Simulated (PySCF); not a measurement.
# Magnetic susceptibility: `InChI=1S/C5H8O2/c1-5(3-6)4-7-2/h3H,1,4H2,2H3`

Molfile (atoms numbered from 1):
```
C5H8O2
     RDKit          3D

 15 14  0  0  0  0  0  0  0  0999 V2000
   -1.4037   -0.1689    1.4265 C   0  0  0  0  0  0  0  0  0  0  0  0
   -1.0547   -0.4586    0.1744 C   0  0  0  0  0  0  0  0  0  0  0  0
   -1.9493   -1.2283   -0.7015 C   0  0  0  0  0  0  0  0  0  0  0  0
   -1.7131   -1.5326   -1.8427 O   0  0  0  0  0  0  0  0  0  0  0  0
    0.2492   -0.0394   -0.4414 C   0  0  0  0  0  0  0  0  0  0  0  0
    1.0289    0.6894    0.4729 O   0  0  0  0  0  0  0  0  0  0  0  0
    2.2570    1.0993   -0.0697 C   0  0  0  0  0  0  0  0  0  0  0  0
   -2.3485   -0.4866    1.8349 H   0  0  0  0  0  0  0  0  0  0  0  0
   -0.7447    0.3938    2.0632 H   0  0  0  0  0  0  0  0  0  0  0  0
   -2.9000   -1.5214   -0.2150 H   0  0  0  0  0  0  0  0  0  0  0  0
    0.0373    0.5630   -1.3410 H   0  0  0  0  0  0  0  0  0  0  0  0
    0.7859   -0.9420   -0.7802 H   0  0  0  0  0  0  0  0  0  0  0  0
    2.8650    0.2390   -0.3756 H   0  0  0  0  0  0  0  0  0  0  0  0
    2.7753    1.6496    0.7128 H   0  0  0  0  0  0  0  0  0  0  0  0
    2.1109    1.7517   -0.9394 H   0  0  0  0  0  0  0  0  0  0  0  0
  1  2  2  0
  2  3  1  0
  3  4  2  0
  2  5  1  0
  5  6  1  0
  6  7  1  0
  1  8  1  0
  1  9  1  0
  3 10  1  0
  5 11  1  0
  5 12  1  0
  7 13  1  0
  7 14  1  0
  7 15  1  0
M  END
```

Computed with PySCF 2.14.0, GIAO B3LYP/pcSseg-1 magnetisability, rotational g tensor and spin-rotation constants, non-relativistic, gas phase. Geometry: GFN2-xTB.

Question: What are the magnetisability and the molar susceptibility?

Answer: Isotropic -868 × 10⁻³⁰ J/T², or -52.3 × 10⁻⁶ cm³/mol; principal values -1108, -827, -670 × 10⁻³⁰ J/T², anisotropy 385 × 10⁻³⁰ J/T² (root of half the summed squared differences of the principal values). The susceptibility is in cgs units.

Question: Split it along the inertial axes a, b, c into diamagnetic and paramagnetic parts about the centre of mass, with the quadrupole moment.

Answer: 
| axis | χ (10⁻⁶ cm³/mol) | diamagnetic (10⁻⁶ cm³/mol) | paramagnetic (10⁻⁶ cm³/mol) | summed x² of all electrons (Å²) | quadrupole Θ (D Å) |
| --- | --- | --- | --- | --- | --- |
| a | -48.4 | -330.3 | 281.9 | 189.2 | +1.05 |
| b | -41.7 | -854.1 | 812.4 | 65.7 | -0.26 |
| c | -66.7 | -1081.3 | 1014.5 | 12.2 | -0.79 |

Anisotropies 2χaa − χbb − χcc = +11.6 and 2χbb − χaa − χcc = +31.7 × 10⁻⁶ cm³/mol. Θ is traceless in Buckingham's convention.

Question: And the rotational g tensor?

Answer: 
```csv
axis,rotational constant (GHz),g,nuclear part,electronic part
a,5.1027,-0.0662,0.6095,-0.6757
b,1.5575,-0.0245,0.5699,-0.5945
c,1.2115,-0.0047,0.5728,-0.5774
```
Asymmetric top; isotopes 12C, 1H, 16O; no vibrational averaging.

Cost: the PySCF run behind this (15 atoms in its input) took 16 s on one thread of Arm Neoverse V2, with a peak memory of 0.73 GiB. The host was shared, so the time is rough.
